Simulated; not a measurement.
Reactions of `S[SiH]1C[SiH2]C1`.

Isolated molecules relaxed with PBE0-D4/def2-TZVP; ΔE leaves out vibrations. CBS: MP2 limit from def2 TZ/QZ plus the TZ coupled-cluster correction, frozen cores. This one scheme is used for every species, atoms too. DFT in def2-TZVPP. Open shells (•) are unrestricted, without spin–orbit coupling. Spin–orbit coupling would lower the free atoms: a little for C, S, Si. One conformer a species, not always the lowest.

| reaction | CCSD(T)/CBS(def2) (kJ/mol) |
| --- | --- |
| `S[SiH]1C[SiH2]C1` → `[SiH3][SiH2]CC=S` | 196 |
| `S[SiH]1C[SiH2]C1` → 2 C• + 8 H• + S• + 2 Si• | 4582 |
| `S[SiH]1C[SiH2]C1` → `SC1[SiH2]C[SiH2]1` | ? |
| `S[SiH]1C[SiH2]C1` + CH₄ → `C[SiH]1C[SiH2]C1` + H₂S | 69 |
| `S[SiH]1C[SiH2]C1` + H₂ → `C1[SiH2]C[SiH2]1` + H₂S | 47 |

**Question.** Fill in the missing values. (Best estimate.)

**Answer.** The program gave: `S[SiH]1C[SiH2]C1` → `SC1[SiH2]C[SiH2]1`: +123.4 kJ/mol.

Largest T1 diagnostic: 0.016, for `[SiH3][SiH2]CC=S`.

Wall times of runs on species here: CCSD(T)/def2-TZVPP single point (8 runs), 0.1 s to 9.5 min each. They ran on 2 to 4 threads of various AMD EPYC and Arm Neoverse processors (where recorded). Some shared hosts; development build.
